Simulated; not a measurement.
Polarisability of neutral scandium, [Ar] 3d1 4s2, at imaginary frequency. All-electron calculation, scalar-relativistic Kohn-Sham, LDA (Slater exchange, VWN5 correlation), spin-polarised, spherical densities, finite nucleus; open shells are filled with parallel spins first; Fermi nuclear charge, rms radius 3.5459 fm. Program: a radial shooting solver on a logarithmic mesh with Libxc functionals. Response by self-consistent Sternheimer equations with the Hartree and adiabatic LDA kernel, the relativistic mass of each level held fixed and spin-orbit coupling left out.

w (hartree)  alpha1(iw) (bohr^3)
0.00266                    114.7
0.0143                     113.5
0.0360                     107.0
0.0697                     90.60
0.118                      65.82
0.186                      41.72
0.280                      24.55
0.413                      14.16
0.605                      8.250
0.892                      4.849
1.35                       2.777
2.12                       1.443
3.59                      0.6246
6.94                      0.2056
17.5                     0.04294

Static values: alpha1 = 114.7 bohr^3 (17.00 angstrom^3; uncoupled 220.3). C6 = 1398, triple-dipole C9 = 116800 atomic units. One-pole (London) frequency 4 C6 / (3 alpha1^2) = 0.142 hartree, against 0.136 for minus the highest occupied eigenvalue. Recommended static value: 97 bohr^3 (Schwerdtfeger and Nagle, 2023 table).

The run behind this took 1.4 s of wall time on one thread (processor not recorded).
